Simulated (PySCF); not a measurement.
Isomers of [C7H10NO]+, one conformer each; single-point electronic energies without zero-point terms and without any empirical dispersion term.

All values: wB97X-D/def2-SVPD (PySCF, non-relativistic), each on one gas-phase PBE0-D3(BJ)/def2-SVP geometry that isn't relaxed in the solvent. The solvent is an IEF-PCM continuum (Bondi radii, 1.10 Å for H, scaled by 1.2). Only the electrostatic response of the medium enters.

| isomer | relative energy, gas (kcal/mol) |
| --- | --- |
| `COc1cc[n+](C)cc1` | 0.0 |
| `O(C)c1[n+](cccc1)C` | 0.1 |
| `COc1cccc([NH3+])c1` | 12.1 |
| `C=CC1=[N+](CC)C=CO1` | 20.5 |
| `C=CCc1coc[n+]1C` | 28.5 |

Question: How do the relative energies look in chloroform (ε = 4.711)?

Answer: 
```json
{"isomer": "`COc1cc[n+](C)cc1`", "relative energy, solvent (kcal/mol)": "0.0", "E(solvent) − E(gas) (kcal/mol)": "-40.4"}
{"isomer": "`O(C)c1[n+](cccc1)C`", "relative energy, solvent (kcal/mol)": "0.8", "E(solvent) − E(gas) (kcal/mol)": "-39.7"}
{"isomer": "`COc1cccc([NH3+])c1`", "relative energy, solvent (kcal/mol)": "1.0", "E(solvent) − E(gas) (kcal/mol)": "-51.4"}
{"isomer": "`C=CC1=[N+](CC)C=CO1`", "relative energy, solvent (kcal/mol)": "20.5", "E(solvent) − E(gas) (kcal/mol)": "-40.4"}
{"isomer": "`C=CCc1coc[n+]1C`", "relative energy, solvent (kcal/mol)": "26.3", "E(solvent) − E(gas) (kcal/mol)": "-42.5"}
```

The order is unchanged. Conformers: `[CH3:1][O:2][c:3]1[cH:4][cH:5][n+:6]([CH3:7])[cH:8][cH:9]1` (charge +1) with C1–O2–C3–C4 179°; `[CH3:1][O:2][c:3]1[cH:4][cH:5][cH:6][cH:7][n+:8]1[CH3:9]` (charge +1) with C1–O2–C3–C4 0°; `[CH3:1][O:2][c:3]1[cH:4][cH:5][cH:6][c:7]([NH3+:8])[cH:9]1` (charge +1) with C1–O2–C3–C4 0°; `[CH2:1]=[CH:2][c:3]1[o:4][cH:5][cH:6][n+:7]1[CH2:8][CH3:9]` (charge +1) with C1–C2–C3–O4 1°, C6–N7–C8–C9 -91°; `[CH2:1]=[CH:2][CH2:3][c:4]1[cH:5][o:6][cH:7][n+:8]1[CH3:9]` (charge +1) with C1–C2–C3–C4 126°, C2–C3–C4–C5 109°. `COc1cccc([NH3+])c1` gains most from the continuum. The gains span 11.7 kcal/mol, the gas-phase energies 28.5 kcal/mol.

Run times: 10 timed runs behind this (TDDFT wB97X-D/def2-SVPD; inputs of 19 atoms) took 42 s to 2.2 min of wall time each (median 70 s), on one thread of various Arm Neoverse and Intel Xeon processors (where recorded). Some hosts were shared with other jobs, which can slow a run.
